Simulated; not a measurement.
Isoelectronic series with 38 electrons, each ion in its NIST ground configuration. All-electron calculation, scalar-relativistic Kohn-Sham, LDA (Slater exchange, Perdew-Wang correlation), spin-polarised, spherical densities, point nucleus; open shells are filled with parallel spins first (spin-orbit coupling, left out, can overturn this in heavy ions). Program: a radial shooting solver on a logarithmic mesh with Libxc functionals. Total energies (hartree) and orbital eigenvalues (eV) (* marks an orbital that is empty in some or all of the ions):

ion    configuration  E (hartree)     5s up*   4d down*      4d up    4p down      4p up    4s down
U54+        [Kr] 4d2  -25751.3896  -2236.783  -3155.454  -3163.048  -3496.788  -3504.348  -3874.833
Np55+       [Kr] 4d2  -26429.9307  -2316.957  -3263.032  -3270.746  -3614.690  -3622.368  -4010.835
Pu56+       [Kr] 4d2  -27120.4609  -2398.834  -3372.420  -3380.255  -3734.684  -3742.480  -4149.824
Am57+       [Kr] 4d2  -27823.2118  -2482.443  -3483.623  -3491.578  -3856.781  -3864.695  -4291.862
Cm58+       [Kr] 4d2  -28538.4277  -2567.812  -3596.643  -3604.718  -3980.992  -3989.026  -4437.013
Bk59+       [Kr] 4d2  -29266.3668  -2654.973  -3711.482  -3719.679  -4107.330  -4115.484  -4585.343
Cf60+       [Kr] 4d2  -30007.3017  -2743.960  -3828.146  -3836.463  -4235.806  -4244.080  -4736.923
Es61+       [Kr] 4d2  -30761.5214  -2834.806  -3946.635  -3955.075  -4366.434  -4374.829  -4891.830
Fm62+       [Kr] 4d2  -31529.3323  -2927.550  -4066.955  -4075.517  -4499.225  -4507.741  -5050.144
Md63+       [Kr] 4d2  -32311.0601  -3022.230  -4189.108  -4197.793  -4634.192  -4642.830  -5211.949
No64+       [Kr] 4d2  -33107.0510  -3118.887  -4313.097  -4321.906  -4771.348  -4780.109  -5377.336
Lr65+       [Kr] 4d2  -33917.6747  -3217.567  -4438.926  -4447.859  -4910.706  -4919.590  -5546.401
Rf66+       [Kr] 4d2  -34743.3256  -3318.316  -4566.599  -4575.656  -5052.280  -5061.288  -5719.249
Db67+       [Kr] 4d2  -35584.4264  -3421.184  -4696.117  -4705.300  -5196.083  -5205.215  -5895.988
Sg68+       [Kr] 4d2  -36441.4303  -3526.225  -4827.486  -4836.794  -5342.130  -5351.387  -6076.737
Bh69+       [Kr] 4d2  -37314.8249  -3633.497  -4960.708  -4970.143  -5490.432  -5499.815  -6261.623
Hs70+       [Kr] 4d2  -38205.1358  -3743.061  -5095.787  -5105.348  -5641.006  -5650.516  -6450.783

Time and hardware: 17 timed runs behind this took 0.23 to 0.24 s of wall time each (median 0.24 s), on one thread (processor not recorded).
